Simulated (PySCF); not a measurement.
Predicted microwave data (PBE0/pcSseg-1 in PySCF (dipole) on a GFN2-xTB geometry, gas phase) for one isomer of C7H13N2P:

```
Rotational constants : A = 2109, B = 808.8, C = 673.9 MHz
Dipole components    : |μa| = 2.71 D, |μb| = 0.02 D, |μc| = 0.00 D
Inertial defect      : -114.59 u·Å²
κ                    : -0.81
```

Question: Which structure is it? (One computed conformer of each.)
A. `[CH3:1][CH2:2][CH2:3][CH2:4][n:5]1[cH:6][p:7][c:8]([CH3:9])[n:10]1` with C1–C2–C3–C4 179°, C2–C3–C4–N5 65°, C3–C4–N5–C6 -99°
B. `[CH3:1][C:2]([CH3:3])([CH3:4])[CH2:5][n:6]1[cH:7][p:8][cH:9][n:10]1` with C2–C5–N6–C7 93°
C. `[CH3:1][c:2]1[p:3][cH:4][n:5][n:6]1[CH2:7][CH:8]([CH3:9])[CH3:10]` with N5–N6–C7–C8 -94°, N6–C7–C8–C9 62°
D. `[CH3:1][CH2:2][n:3]1[cH:4][p:5][c:6]([N:7]([CH3:8])[CH3:9])[cH:10]1` with C1–C2–N3–C4 89°
E. `CC(C)(C)c1[nH]nc(C)p1`
F. `c1n(C(C)(C)C)nc(C)p1`

Answer: F. It is Cc1nn(C(C)(C)C)cp1, an asymmetric top, point group Cs. The candidates at the same level (rigid rotor, commonest isotopes):

| SMILES | A (MHz) | B (MHz) | C (MHz) | μa (D) | μb (D) | μc (D) | Δ (u·Å²) | point group | rotor |
| --- | --- | --- | --- | --- | --- | --- | --- | --- | --- |
| Cc1nn(C(C)(C)C)cp1 | 2109 | 808.8 | 673.9 | 2.71 | 0.02 | 0.00 | -114.59 | Cs | asymmetric top |
| CC(C)(C)Cn1cpcn1 | 2662 | 682.0 | 635.4 | 2.65 | 0.96 | 0.62 | -135.52 | C1 | near-prolate asymmetric top |
| CCCCn1cpc(C)n1 | 2017 | 615.4 | 590.8 | 2.34 | 0.11 | 0.93 | -216.39 | C1 | near-prolate asymmetric top |
| Cc1pcnn1CC(C)C | 2200 | 746.0 | 624.0 | 2.68 | 1.86 | 0.16 | -97.24 | C1 | asymmetric top |
| Cc1n[nH]c(C(C)(C)C)p1 | 2416 | 762.8 | 666.5 | 2.33 | 1.03 | 0.05 | -113.50 | C1 | asymmetric top |
| CCn1cpc(N(C)C)c1 | 2118 | 740.4 | 582.1 | 1.86 | 2.69 | 0.71 | -52.93 | C1 | asymmetric top |

`Cc1pcnn1CC(C)C` has B 8 % too low; `CCCCn1cpc(C)n1` has B 24 % too low; `Cc1n[nH]c(C(C)(C)C)p1` has A 15 % too high; `CCn1cpc(N(C)C)c1` has C 14 % too low; `CC(C)(C)Cn1cpcn1` has A 26 % too high. In the right answer the mirror of this Cs structure is the ab plane, so μc vanishes by symmetry. No structure here is proved a minimum.

Run times: 6 timed runs behind this (PBE0/pcSseg-1 NMR shielding; inputs of 23 atoms) took 46 s to 1.7 min of wall time each (median 67 s), on one thread of various Arm Neoverse processors (where recorded). Some hosts were shared with other jobs, which can slow a run.
